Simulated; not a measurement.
The numbers below are computed, except where a source is named.
Cn I, 112 electrons, occupied as [Rn] 5f14 6d10 7d2 (a chosen configuration; the ground configuration is not known). Code: a radial shooting solver on a logarithmic mesh with Libxc functionals. Model: scalar-relativistic Kohn-Sham, PBE, spin-unpolarised, spherical densities, point nucleus.

Normalised radial functions P(r) = r R(r), r in bohr:

```
   r/bohr * 5p, o 5d (the largest magnitude, 1.67, reaches the edge; | marks zero, & curves that meet)
 0.002979                             o*
 0.004202                             o *
 0.005975                             o  *
 0.008428                             o   *
  0.01189                             |o    *
  0.01677                             | o     *
  0.02365                             |  o     *
  0.03337                             |     &
  0.04707                            *|        o
  0.06692                    *        |          o
   0.0944                  *          |      o
   0.1332                         o   |*
   0.1878               o             |              *
   0.2649                    o        |        *
   0.3737            *                |          o
   0.5272  *                          |                        o
   0.7496              *              |                 o
    1.057                          *  |      o
    1.492                             *o
    2.104                             &
    2.968                             &
    4.186                             &
    5.905                             &
    8.396                             &
    11.84                             &
    16.71                             &
    23.57                             &
```

5p: eigenvalue -500.61 eV, 3 radial nodes at r = 0.0456, 0.130, 0.300 bohr, <r> = 0.525 bohr, 90 % of the charge inside 0.742 bohr. 5d: eigenvalue -282.63 eV, 2 radial nodes at r = 0.120, 0.314 bohr, <r> = 0.592 bohr, 90 % of the charge inside 0.852 bohr.

Cost: the calculation behind this took 0.22 s on one thread (processor not recorded).
